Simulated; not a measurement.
## What each rung costs, and what it gives

The pair of C4H4S (SMILES c1ccsc1, atoms 1–9) and C3H6O2 (SMILES COC(C)=O, atoms 10–20), both closed shells, in one local arrangement (a lower one may exist), relaxed at PBE0-D4/def2-TZVP:

C1  (-0.600, -0.837, -2.286)
C2  (-0.956, 0.325, -1.557)
C3  (0.021, 1.274, -1.584)
S4  (1.370, 0.758, -2.492)
C5  (0.637, -0.740, -2.850)
H6  (-1.234, -1.709, -2.381)
H7  (-1.891, 0.440, -1.027)
H8  (0.023, 2.247, -1.116)
H9  (1.155, -1.469, -3.455)
C10  (1.471, -1.056, 0.954)
O11  (0.878, 0.061, 1.611)
C12  (-0.431, -0.049, 1.858)
C13  (-0.968, 1.203, 2.482)
O14  (-1.080, -1.026, 1.595)
H15  (1.362, -1.957, 1.560)
H16  (1.002, -1.219, -0.017)
H17  (2.522, -0.804, 0.831)
H18  (-0.334, 1.521, 3.310)
H19  (-1.986, 1.034, 2.823)
H20  (-0.961, 2.005, 1.739)
(Å)

Interaction energies are counterpoise-corrected; the time is that of the whole pair.

Computed with an electronic-structure code (basis: as named in each row); correlated methods freeze the cores. B3LYP uses VWN-RPA correlation. Extrapolation: Hartree–Fock as exp(−7.88 √X), correlation as X^−2.97.

Times are rough, for one single point on 11 threads of a shared host (AMD EPYC 7R13), with one NVIDIA H100 (or a share of it) where marked.

The estimate by CCSD(T) at an estimated basis limit (MP2 extrapolated from triple and quadruple zeta, plus CCSD(T) − MP2 in triple zeta) is -0.153 eV.

| method | basis | time (s) | interaction energy (eV) | method less estimate |
| --- | --- | --- | --- | --- |
| HF | STO-3G | under 1 | 0.062 | 0.215 |
| PBE-D4 | STO-3G | under 1 | -0.120 | 0.033 |
| SPW92 | def2-SVP | under 1 | -0.155 | -0.002 |
| B3LYP-D4 | 6-31G | under 1 | -0.160 | -0.007 |
| PBE-D4 | def2-SVP | 1 | -0.149 | 0.004 |
| PBE0-D4 | def2-SVP | 1 | -0.150 | 0.003 |
| BLYP-D4 | def2-TZVPPD | 2 (H100) | -0.155 | -0.002 |
| revPBE-D4 | def2-TZVPPD | 2 (H100) | -0.154 | -0.001 |
| PBE0-D4 | def2-TZVPPD | 2 (H100) | -0.155 | -0.002 |
| r2SCAN-D4 | def2-TZVPPD | 2 (H100) | -0.152 | 0.001 |
| HSE06-D4 | def2-TZVPPD | 2 (H100) | -0.151 | 0.002 |
| B3LYP-D4 | def2-TZVPPD | 2 (H100) | -0.160 | -0.007 |
| CCSD(T) | def2-SVP | 3 (H100) | -0.053 | 0.100 |
| B97M-V | def2-TZVPPD | 3 (H100) | -0.149 | 0.004 |
| wB97X-V | def2-TZVPPD | 3 (H100) | -0.156 | -0.003 |
| B2PLYP | def2-TZVPPD | 3 (H100) | -0.040 | 0.113 |
| wB97M-V | def2-SVP | 4 | -0.146 | 0.007 |
| PBE-D4 | def2-TZVPPD | 4 (H100) | -0.156 | -0.003 |
| wB97M-V | def2-TZVPPD | 4 (H100) | -0.158 | -0.005 |
| MP2 | def2-QZVPPD | 6 (H100) | -0.176 | -0.023 |
| CCSD(T) | def2-TZVPPD | 43 (H100) | -0.138 | 0.015 |

No T1 diagnostic of these runs exceeds 0.015. The restricted Hartree–Fock reference is unstable towards an unrestricted one at one or more of these structures.
